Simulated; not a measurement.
Relaxation of [SbBr3]+ (multiplicity 2). Method: PBE0/def2-TZVP with def2 ECPs, unrestricted.

Input:
```yaml
crystal:
  periodic: [false, false, false]
  atoms:
    - { symbol: Sb, position_ang: [0.045, 0.0106, 1.0056] }
    - { symbol: Br, position_ang: [0.4917, -2.13, -0.3214] }
    - { symbol: Br, position_ang: [1.575, 1.5351, -0.3656] }
    - { symbol: Br, position_ang: [-2.1117, 0.5843, -0.3185] }
basis:
  gaussian: { orbitals: def2-TZVP }
hamiltonian:
  xc: pbe0
total_charge: 1
magnetization:
  spin_polarized: true
  initial_magnetization: 1
relax:
  f_tol: 0.004
  max_steps: 150
  escape_saddle: false
```

Output:

```
[...]
integrals: 0.25 GiB planned
1540 factors; integrals over basis functions are off by at most 1.7e-4 eV
mean field: 2.84 GiB planned
mean field evaluation 1: about -216642.8702 eV, gradient 2.2e1 eV
mean field evaluation 2: about -216634.3039 eV, gradient 4.6e1 eV
mean field evaluation 4: about -216645.8161 eV, gradient 6.2e0 eV
mean field evaluation 8: about -216646.1441 eV, gradient 5.9e-1 eV
mean field evaluation 16: about -216646.1471 eV, gradient 8.0e-3 eV
mean field evaluation 32: about -216646.1471 eV, gradient 3.4e-4 eV
mean field evaluation 64: about -216646.1471 eV, gradient 7.7e-8 eV
mean field evaluation 96: about -216646.0705 eV, gradient 5.3e-1 eV
mean field -216646.14714952 eV, -7961.5990597122 hartree, gradient 7.7e-8 eV, S^2 0.766830; 9 other end points of the search recorded, 0 dependent functions left out
the calculation of the forces begins
reference -216646.14717761 eV, -7961.5990607445 hartree; 64, 63 occupied and 130, 131 virtual orbitals, 1540 factors
relax step   1: F+E_penalty+E_count = -216646.14714952 eV  Δ(F+E_penalty+E_count) = +0.000e0 eV  max|allowed force component| = 2.736e0 eV/Å  Δτ_max = 0.0000 Å  (393 SCF iters, accepted)
these checks for a lower state are left out or cut short: starts, cluster_reference, orbital_swaps, neighbouring_geometries, increment
integrals: 0.25 GiB planned
1540 factors; integrals over basis functions are off by at most 1.1e-4 eV
mean field: 2.84 GiB planned
mean field evaluation 128: about -216646.6212 eV, gradient 3.2e-5 eV
mean field -216646.62122754 eV, -7961.6164817579 hartree, gradient 3.2e-5 eV, S^2 0.760011; 0 other end points of the search recorded, 0 dependent functions left out
the calculation of the forces begins
reference -216646.62125515 eV, -7961.6164827724 hartree; 64, 63 occupied and 130, 131 virtual orbitals, 1540 factors
relax step   2: F+E_penalty+E_count = -216646.62122754 eV  Δ(F+E_penalty+E_count) = -4.741e-1 eV  max|allowed force component| = 7.870e-1 eV/Å  Δτ_max = 0.1940 Å  (50 SCF iters, accepted)
these checks for a lower state are left out or cut short: starts, cluster_reference, orbital_swaps, neighbouring_geometries, increment
integrals: 0.25 GiB planned
1540 factors; integrals over basis functions are off by at most 1.4e-4 eV
mean field: 2.90 GiB planned
mean field -216646.71008243 eV, -7961.6197471150 hartree, gradient 2.5e-5 eV, S^2 0.759290; 0 other end points of the search recorded, 0 dependent functions left out
the calculation of the forces begins
reference -216646.71011034 eV, -7961.6197481408 hartree; 64, 63 occupied and 130, 131 virtual orbitals, 1540 factors
relax step   3: F+E_penalty+E_count = -216646.71008243 eV  Δ(F+E_penalty+E_count) = -8.885e-2 eV  max|allowed force component| = 3.463e-1 eV/Å  Δτ_max = 0.1948 Å  (42 SCF iters, accepted)
these checks for a lower state are left out or cut short: starts, cluster_reference, orbital_swaps, neighbouring_geometries, increment
integrals: 0.25 GiB planned
1540 factors; integrals over basis functions are off by at most 1.4e-4 eV
mean field: 2.84 GiB planned
mean field -216646.72142967 eV, -7961.6201641181 hartree, gradient 3.1e-5 eV, S^2 0.758570; 0 other end points of the search recorded, 0 dependent functions left out
the calculation of the forces begins
reference -216646.72145738 eV, -7961.6201651366 hartree; 64, 63 occupied and 130, 131 virtual orbitals, 1540 factors
relax step   4: F+E_penalty+E_count = -216646.72142967 eV  Δ(F+E_penalty+E_count) = -1.135e-2 eV  max|allowed force component| = 7.571e-2 eV/Å  Δτ_max = 0.0483 Å  (39 SCF iters, accepted)
these checks for a lower state are left out or cut short: starts, cluster_reference, orbital_swaps, neighbouring_geometries, increment
integrals: 0.25 GiB planned
1540 factors; integrals over basis functions are off by at most 1.4e-4 eV
mean field: 2.83 GiB planned
mean field -216646.72277338 eV, -7961.6202134987 hartree, gradient 2.1e-5 eV, S^2 0.758652; 0 other end points of the search recorded, 0 dependent functions left out
the calculation of the forces begins
reference -216646.72280114 eV, -7961.6202145189 hartree; 64, 63 occupied and 130, 131 virtual orbitals, 1540 factors
relax step   5: F+E_penalty+E_count = -216646.72277338 eV  Δ(F+E_penalty+E_count) = -1.344e-3 eV  max|allowed force component| = 3.747e-3 eV/Å  Δτ_max = 0.0148 Å  (40 SCF iters, accepted)
integrals: 0.25 GiB planned
1540 factors; integrals over basis functions are off by at most 1.4e-4 eV
mean field: 2.83 GiB planned
mean field evaluation 160: about -216646.7226 eV, gradient 2.1e-1 eV
mean field -216646.72277338 eV, -7961.6202134987 hartree, gradient 2.1e-5 eV, S^2 0.758652; 3 other end points of the search recorded, 0 dependent functions left out
the calculation of the forces begins
reference -216646.72280114 eV, -7961.6202145189 hartree; 64, 63 occupied and 130, 131 virtual orbitals, 1540 factors
Total energy: -216646.72280114 eV, -7961.6202145189 hartree
Atom 0 at     0.009051     0.005454     0.638291 Å, force     0.000312     0.000476     0.003442 eV/Å
Atom 1 at     0.544649    -2.209686    -0.200414 Å, force     0.000733    -0.001996    -0.001235 eV/Å
Atom 2 at     1.634141     1.576181    -0.249851 Å, force     0.002702     0.001229    -0.001075 eV/Å
Atom 3 at    -2.187841     0.628050    -0.187926 Å, force    -0.003747     0.000291    -0.001133 eV/Å
Dipole moment:     0.003455     0.001966     0.241981 e Å
```

Vibrations at the relaxed geometry, end of the output:

```
integrals: 0.24 GiB planned
1540 factors; integrals over basis functions are off by at most 1.4e-4 eV
mean field: 2.83 GiB planned
mean field -216646.72276958 eV, -7961.6202133592 hartree, gradient 2.4e-6 eV, S^2 0.758663; 0 other end points of the search recorded, 0 dependent functions left out
the calculation of the forces begins
reference -216646.72279734 eV, -7961.6202143794 hartree; 64, 63 occupied and 130, 131 virtual orbitals, 1540 factors
Total energy: -216646.72280013 eV, -7961.6202144820 hartree
Atom 0 at     0.009051     0.005454     0.638291 Å, force     0.000323     0.000426     0.003467 eV/Å
Atom 1 at     0.544649    -2.209686    -0.200414 Å, force     0.000705    -0.002071    -0.001229 eV/Å
Atom 2 at     1.634141     1.576181    -0.249851 Å, force     0.002642     0.001314    -0.001089 eV/Å
Atom 3 at    -2.187841     0.628050    -0.187926 Å, force    -0.003671     0.000330    -0.001148 eV/Å
Dipole moment:     0.003454     0.001966     0.241979 e Å
Vibrations: 71.69 71.73 90.95 243.69 283.76 283.78 cm⁻¹, zero-point energy 0.064819 eV
```

Outcome: the intended bonds are there, in a shape that is pyramidal, angles summing to 325°; minimum. Spin–orbit coupling is left out, which matters for heavy atoms. No other multiplicity that converged ends lower. <S²> = 0.76. Bonds are judged by distance (1.2 times the sum of covalent radii, 1.32 for bridging hydrogen, 1.5 where pieces are held stiffly; atoms across a flat four-ring of two O, N, S or halogen bridges, and doubly bridged s-block atoms, are not joined).
